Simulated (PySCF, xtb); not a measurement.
Al2(mu-OMe)2(H)4 (C2H10Al2O2), SMILES C[O][AlH2].C[O][AlH2] (of the two monomers; the molecule is their bridged dimer), neutral, multiplicity 1.

xtb with GFN2-xTB at its own geometry gives an orbital gap of 5.90 eV and a dipole moment of 0.01 D.

The structure is a stationary point at B3LYP-D3(BJ)/def2-SVP. The isomer is the one that the SMILES or the coordinates give; other isomers of the formula were not compared.

### Question
What does M06-2X/def2-TZVP (PySCF) give? (An estimate is asked for; the answer gives what the named calculation found.)

### Answer
gap 8.97 eV (levels -8.85 and 0.11 eV), dipole 0.00 D.
